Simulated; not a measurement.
Consider the ligand exchange at the Si–Br bond: `C[Si](N)(Cl)Br` + NH₃ → `C[Si](N)(N)Cl` + HBr.

Program: an electronic-structure code. Geometries: PBE0-D4/def2-TZVP. ΔE: electronic, gas phase. CBS: MP2 limit from def2 TZ/QZ plus the TZ coupled-cluster correction, frozen cores. This one scheme is used for every species. DFT in def2-TZVPP. HSE06 is defined as in plane-wave codes. For Br outer-core shells are correlated without core-valence functions, which leaves a few kJ/mol of doubt a bond. Scalar relativity is left out up to krypton. One conformer a species, not always the lowest.

Problem. Is it downhill or uphill in electronic energy at CCSD(T)/CBS, and by how much? (An estimate is asked.)

Solution. The calculation gave: Uphill: ΔE = +34.7 kJ/mol.

Problem. What do these levels give: BLYP-D4, HSE06, RPA@PBE/def2-TZVPP, SCS-MP2/def2-TZVPP, CCSD/def2-TZVPP, HF/CBS(def2)? (Best estimate.)

Solution. The program gave: BLYP-D4 31.5, HSE06 35.9, RPA@PBE/def2-TZVPP 27.4, SCS-MP2/def2-TZVPP 31.8, CCSD/def2-TZVPP 27.8, HF/CBS(def2) 25.8 kJ/mol.

Largest T1 diagnostic among the species: 0.009.

At CCSD(T), def2-SVP lies −6.3 kJ/mol from the extrapolated value and def2-TZVPP −5.3 kJ/mol. Leaving LDA and LC-ωPBE aside and taking each functional with its dispersion term where it has one, the values, not all of them listed here, spread over 12.6 kJ/mol, from CAM-B3LYP-D4 to PBE-D4. LDA lies −9.3 kJ/mol from PBE without D4.

Wall times of runs on species here (2 to 12 atoms): BLYP-D4/def2-TZVPP single point (4 runs), 0.44 to 2.7 s each; PBE0-D4/def2-TZVPP single point (4 runs), 0.46 to 4.7 s each; CCSD(T)/def2-SVP single point (4 runs), 0.45 to 10 s each; CCSD(T)/def2-TZVPP single point (4 runs), 0.89 s to 5.1 min each. They ran on 2 to 4 threads of various AMD EPYC and Arm Neoverse processors. The hosts were shared, and the program was a development build.
